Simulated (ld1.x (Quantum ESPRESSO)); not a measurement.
## Cutoff test, polonium, TM semilocal

- Element: Po (Z = 84)
- Generator: ld1.x (Quantum ESPRESSO) 7.5
- Type: norm-conserving Troullier–Martins (semilocal form)
- Functional: PBE
- Relativity: scalar-relativistic
- Frozen core: [Xe] 4f14 5d10
- Valence charge: 6
- Reference configuration: 6s2 6p4
- Partial waves: 6s (bound): rc 1.35 bohr; 6d channel at 0.4 Ry: rc 1.30 bohr; 6p (bound): rc 1.70 bohr
- Local potential: the p channel
- Core correction: a·sin(br)/r model core, default radius (core density twice the valence density)

The pseudo-atom Hamiltonian at the reference potential is diagonalised in spherical Bessel functions j_l(qr) that vanish at 20 bohr, with q² up to the cutoff. All-electron valence levels (Ry): 6s -1.2430, 6p -0.4132.

Q: How do the lowest levels (Ry) of each channel move with the cutoff, and are there ghosts?

A:

| cutoff (Ry) | s #1 | s #2 | d #1 | p #1 | p #2 | Σ f·Δε (mRy) |
| --- | --- | --- | --- | --- | --- | --- |
| 8 | -1.0210 | -0.0318 | -0.5095 | -0.3386 | 0.0283 | 742.2 |
| 15 | -1.0716 | -0.0355 | -1.4944 | -0.3573 | 0.0272 | 566.1 |
| 21 | -1.0974 | -0.0370 | -2.0402 | -0.3626 | 0.0269 | 493.5 |
| 30 | -1.1624 | -0.0415 | -2.1922 | -0.3910 | 0.0251 | 250.0 |
| 45 | -1.2240 | -0.0494 | -2.2036 | -0.4111 | 0.0236 | 46.1 |
| 60 | -1.2277 | -0.0554 | -2.2102 | -0.4117 | 0.0235 | 36.4 |
| 80 | -1.2280 | -0.0659 | -2.3131 | -0.4121 | 0.0235 | 34.3 |
| 100 | -1.2334 | -0.0804 | -2.5359 | -0.4129 | 0.0234 | 20.3 |
| 140 | -1.2407 | -0.0881 | -2.7041 | -0.4130 | 0.0234 | 5.1 |
| 200 | -1.2426 | -0.0893 | -2.7061 | -0.4132 | 0.0234 | 0.8 |
| 260 | -1.2428 | -0.0898 | -2.7100 | -0.4132 | 0.0234 | 0.3 |
| 400 | -1.2430 | -0.0899 | -2.7121 | -0.4132 | 0.0234 | 0.0 |

Result: ghost state, extra bound levels that the all-electron valence spectrum of the same l lacks: d at -36.9 eV; the semilocal form is local in each channel, so this says nothing of the separable form that plane-wave codes build from it (a true bound ghost makes a file unfit for plane-wave use); 10 mRy is reached at 120 Ry and 1 mRy at 200 Ry.

Run time: the run behind this took 1.9 s (wall time) on one thread (processor not recorded).
